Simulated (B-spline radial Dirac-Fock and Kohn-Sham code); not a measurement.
## How the binding energies of Es⁴⁰⁺ add up

System: Es⁴⁰⁺, [Kr] 4d10 4f13; nuclear rms radius 5.8505 fm (A = 252).

Input of the calculation (task.json; shells as n, l, electrons):

```json
{"items": [{
  "Z": 99,
  "q": 40,
  "cfg": [[1, 0, 2], [2, 0, 2], [2, 1, 6], [3, 0, 2], [3, 1, 6], [3, 2, 10], [4, 0, 2], [4, 1, 6], [4, 2, 10], [4, 3, 13]],
  "A": 252,
  "rrms": 5.8505,
  "do": ["binding"]
}]}
```

Command: `python xray_run.py task.json out`

Level of theory: Dirac-Fock (average of configuration) total-energy differences with a finite nucleus, the Breit interaction including its frequency dependence, and self-energy and vacuum-polarisation corrections; a radial B-spline solver. No correlation. Energies are counted from the vacuum level.

All terms are in eV, carry their sign (relaxation lowers the binding energy) and add up to the binding energy; ⟨r⟩ is the mean radius of the orbital in the initial state.

```
  subshell  −ε (Koopmans)  relaxation    Gaunt  retardation      QED  binding energy  ⟨r⟩ (bohr)
    K (1s)       140936.0      -90.16  -687.91        66.76  -333.88        139890.8       0.012
   L1 (2s)        28447.8      -46.37   -87.88         7.07   -58.20         28262.4       0.050
L2 (2p1/2)        27533.5      -52.55  -146.88        13.07    -6.92         27340.2       0.040
L3 (2p3/2)        21972.9      -45.11   -89.36        22.20    -8.20         21852.4       0.051
   M1 (3s)         8468.6      -19.93   -18.87         1.64   -13.77          8417.7       0.131
M2 (3p1/2)         8051.9      -21.56   -30.73         2.26    -2.13          7999.7       0.123
M3 (3p3/2)         6727.6      -17.86   -18.42         4.76    -2.36          6693.8       0.142
M4 (3d3/2)         6086.1      -21.38   -14.23         1.52     0.78          6052.8       0.122
M5 (3d5/2)         5830.8      -20.19   -10.34         1.65     0.17          5802.1       0.128
   N1 (4s)         3257.7       -4.28    -5.38         0.53    -3.93          3244.7       0.280
N2 (4p1/2)         3064.2       -4.52    -8.42         0.65    -0.58          3051.3       0.277
N3 (4p3/2)         2689.0       -3.28    -4.86         1.35    -0.67          2681.5       0.311
N4 (4d3/2)         2384.7       -3.69    -3.35         0.37     0.19          2378.2       0.303
N5 (4d5/2)         2315.8       -3.32    -2.35         0.42     0.03          2310.6       0.313
 N6,7 (4f)         1911.6       -4.09    -0.79         0.08     0.15          1907.0       0.295
```

For the deepest level, K (1s), the Breit terms make up -0.444 % of the binding energy, QED -0.239 % and orbital relaxation -0.064 %.

Spin-orbit splittings: 2p 5487.8 eV, 3p 1306.0 eV, 3d 250.7 eV, 4p 369.8 eV, 4d 67.63 eV.

Going to the tabulated ground configuration of the next ion removes an electron from N6,7 (4f), computed at 1907.0 eV. NIST lists 1780 ± 90 eV as the ionisation energy of this species (theoretical), -126.99 eV from the computed value. Where a p, d or f shell is open in either ion the computed value averages over both j values and all terms, while the table refers to the lowest levels; that difference holds spin-orbit splitting (largest in heavy or highly charged ions), term energies where several electrons share open shells, and correlation, and it can reach 10 % or more.
